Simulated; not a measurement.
formic acid (CH2O2), singlet, geometry from GFN2-xTB; CCSD/3-21G run with an electronic-structure code.

Starting point, a job that works:

The input:
Input:
```yaml
crystal:
  periodic: [false, false, false]
  atoms:
    - {symbol: O, position_ang: [-1.01613456, -0.43506422, 0.00008010]}
    - {symbol: C, position_ang: [-0.00172708, 0.41293984, -0.00731108]}
    - {symbol: O, position_ang: [1.15287091, 0.11408067, 0.00661676]}
    - {symbol: H, position_ang: [-0.69904529, -1.35443854, 0.01870322]}
    - {symbol: H, position_ang: [-0.38448302, 1.44466792, -0.02841162]}
basis:
  gaussian:
    orbitals: 3-21G.json
magnetization: {spin_polarized: false}
correlation: {method: ccsd}
```
The basis file holds 3-21G in the JSON format of the Basis Set Exchange.

It converges to -188.03512 Eh.

Edit:
```diff
 crystal:
-  periodic: [false, false, false]
   atoms:
```

**Question.** Predict the outcome of the edited job.

**Answer.** periodic was left out. The program stops before any SCF cycle: `Error: YAML parse error: error: line 2 column 3: crystal: missing field 'lattice' (a structure is typed as 'lattice' and 'atoms', a molecule's as 'atoms' in Å alone, or read from a run's directory, 'checkpoint')`.

Edit:
```diff
 magnetization: {spin_polarized: false}
-correlation: {method: ccsd}
+correlation: {method: ccsd, frozen_orbitals: {"O": 0}}
```

**Question.** What happens when this is run?

**Answer.** frozen_orbitals names only one element. The program stops before any SCF cycle: `Error: "frozen_orbitals" has no count for C`.

Edit:
```diff
   atoms:
-    - {symbol: O, position_ang: [-1.01613456, -0.43506422, 0.00008010]}
+    - {symbol: O, position: [-1.01613456, -0.43506422, 0.00008010]}
```

**Question.** What does the program do after this edit?

**Answer.** position was typed without its unit. The program stops before any SCF cycle: `Error: invalid value for 'crystal.atoms': an atom of a molecule in open space has symbol and position_ang alone`.
